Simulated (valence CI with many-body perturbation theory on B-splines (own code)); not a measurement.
## Cf85+: calculated level list

Level of theory: configuration interaction combined with many-body perturbation theory (CI+MBPT): three valence electrons over a frozen Dirac-Fock core [Ne], a basis of 11 s, 11 p, 9 d, 7 f, 5 g, 2 h, 1 i functions for each j, with the one-electron correlation potential Σ1, the two-electron term Σ2, the three-electron term Σ3, Breit, model QED; selected CI, second order for the rest (own B-spline code, finite nucleus).

No measured spectrum was set against this ion. As an estimate, large intervals hold to a few tenths of a per cent, small ones and those within an open d or f shell to about a per cent.

Levels 46 to 70 of 70, with energies above the lowest level, (3s^2 3p1/2) J=1/2. "Leading %" is the weight of the configuration and term that name the level; weights of strongly mixed levels are sums over their largest components and can fall short. In the jj column 3d3/2^4 stands for four electrons in 3d with j = 3/2. Lifetimes count E1, E2, E3, M1 and M2 decay at the calculated energies, and are blank where another channel may lead or the interval is too uncertain; long ones can be off by a factor of two.

| No. | Configuration | Term | J | E (Ry) | Leading % | Lifetime | g | Leading jj |
| --- | --- | --- | --- | --- | --- | --- | --- | --- |
| 46 | 3s3p3d | ²F° | 7/2 | 280.28 | 70 | 26.0 fs | 1.182 | 3s 3p3/2 3d5/2 (100 %) |
| 47 | 3s3p3d | ²P° | 1/2 | 281.01 | 82 | 354 fs | 0.744 | 3s 3p3/2 3d5/2 (98 %) |
| 48 | 3s3d² | ⁴F | 5/2 | 281.75 | 26 | 12.4 fs | 1.055 | 3s 3d3/2^2 (62 %) |
| 49 | 3s3p3d | ²P° | 3/2 | 282.26 | 72 | 24.9 fs | 1.286 | 3s 3p3/2 3d5/2 (100 %) |
| 50 | 3s3p3d | ²D° | 5/2 | 282.44 | 61 | 26.0 fs | 1.108 | 3s 3p3/2 3d5/2 (98 %) |
| 51 | 3s3d² | ⁴P | 1/2 | 283.62 | 40 | 12.7 fs | 2.022 | 3s 3d3/2^2 (74 %) |
| 52 | 3p3d² | ⁴G° | 5/2 | 296.15 | 50 | 138 fs | 0.735 | 3p1/2 3d3/2^2 (100 %) |
| 53 | 3p²3d | ⁴D | 7/2 | 296.98 | 48 | 44.1 fs | 1.283 | 3p1/2 3p3/2 3d5/2 (94 %) |
| 54 | 3p²3d | ²G | 9/2 | 297.44 | 55 | 109 fs | 1.155 | 3p1/2 3p3/2 3d5/2 (83 %) |
| 55 | 3p²3d | ²P | 3/2 | 298.14 | 50 | 53.1 fs | 1.304 | 3p1/2 3p3/2 3d5/2 (91 %) |
| 56 | 3p²3d | ²D | 5/2 | 298.38 | 38 | 78.9 fs | 1.107 | 3p1/2 3p3/2 3d5/2 (82 %) |
| 57 | 3s3d² | ⁴F | 7/2 | 299.21 | 33 | 81.9 fs | 1.156 | 3p1/2 3p3/2 3d5/2 (54 %) |
| 58 | 3p²3d | ⁴P | 5/2 | 299.88 | 44 | 40.1 fs | 1.260 | 3p1/2 3p3/2 3d5/2 (91 %) |
| 59 | 3p²3d | ²P | 1/2 | 300.76 | 37 | 142 fs | 1.238 | 3p1/2 3p3/2 3d5/2 (73 %) |
| 60 | 3p3d² | ²P° | 1/2 | 300.96 | 49 | 40.9 fs | 0.628 | 3p1/2 3d3/2^2 (100 %) |
| 61 | 3s3d² | ⁴F | 5/2 | 300.98 | 56 | 36.1 fs | 1.119 | 3s 3d3/2 3d5/2 (96 %) |
| 62 | 3p3d² | ²D° | 3/2 | 301.05 | 43 | 21.0 fs | 0.786 | 3p1/2 3d3/2^2 (100 %) |
| 63 | 3p²3d | ²D | 3/2 | 301.36 | 45 | 43.8 fs | 0.978 | 3p1/2 3p3/2 3d5/2 (84 %) |
| 64 | 3s3d² | ⁴F | 7/2 | 301.68 | 44 | 30.5 fs | 1.105 | 3s 3d3/2 3d5/2 (65 %) |
| 65 | 3s3d² | ⁴P | 3/2 | 301.73 | 78 | 40.0 fs | 1.479 | 3s 3d3/2 3d5/2 (99 %) |
| 66 | 3s3d² | ²G | 9/2 | 303.10 | 60 | 23.6 fs | 1.150 | 3s 3d3/2 3d5/2 (83 %) |
| 67 | 3s3d² | ²G | 7/2 | 303.81 | 58 | 25.6 fs | 0.984 | 3s 3d3/2 3d5/2 (82 %) |
| 68 | 3s3d² | ²F | 5/2 | 303.86 | 41 | 20.7 fs | 1.127 | 3s 3d3/2 3d5/2 (76 %) |
| 69 | 3s3d² | ²P | 3/2 | 304.67 | 36 | 20.5 fs | 1.082 | 3s 3d3/2 3d5/2 (75 %) |
| 70 | 3s3d² | ²P | 1/2 | 305.58 | 48 | 19.1 fs | 1.249 | 3s 3d3/2 3d5/2 (72 %) |

Cost: the calculation behind this took 94 s (wall time) on one thread of Arm Neoverse V1. The host was shared with other jobs.
